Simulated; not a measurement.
Question: Species: the mendelevium ion Md3+. Configuration: [Rn] 5f12 (the NIST ground configuration). Method: scalar-relativistic Kohn-Sham, PBE, spin-polarised, spherical densities, point nucleus; open shells are filled with parallel spins first (spin-orbit coupling, left out, can overturn this in heavy ions); computed with a radial shooting solver on a logarithmic mesh with Libxc functionals. Some entries of the table are withheld. Estimate them.

orbital,occ.,eigenvalue (eV),<r> (bohr)
1s down,1,-146724.1,0.01176
1s up,1,-146724.1,0.01176
2s up,1,-28491.81,0.04938
2s down,1,-28491.80,0.04938
2p up,3,-22725.91,0.04751
2p down,3,-22725.90,0.04751
3s up,1,-7421.841,0.1278
3s down,1,-7421.535,0.1278
3p up,3,-5857.132,0.1346
3p down,3,-5856.801,0.1346
3d up,5,-4707.333,0.1231
3d down,5,-4707.071,0.1231
4s up,1,-2010.830,0.2743
4s down,1,-2010.635,0.2743
4p up,3,-1502.687,0.3003
4p down,3,-1502.528,0.3003
4d up,5,-1064.516,0.3102
4d down,5,-1064.336,0.3102
4f up,7,-624.3020,0.2995
4f down,7,-624.0109,0.2995
5s up,1,-487.3594,0.5552
5s down,1,-486.4667,0.5549
5p up,3,-324.2602,0.6319
5p down,3,-323.1270,0.6315
5d up,5,(1),(2)
5d down,5,(3),(4)
6s up,1,-92.4814,1.211
6s down,1,-91.4180,1.215
6p up,3,-54.1985,1.523
6p down,3,-53.4700,1.531
5f up,7,-36.3570,(5)
5f down,5,-35.1361,(6)

Answer: 
(1) 5d up eigenvalue (eV): -173.4857
(2) 5d up <r> (bohr): 0.7282
(3) 5d down eigenvalue (eV): -172.1972
(4) 5d down <r> (bohr): 0.7279
(5) 5f up <r> (bohr): 1.029
(6) 5f down <r> (bohr): 1.036

The calculation behind this took 0.42 s on one thread (processor not recorded).
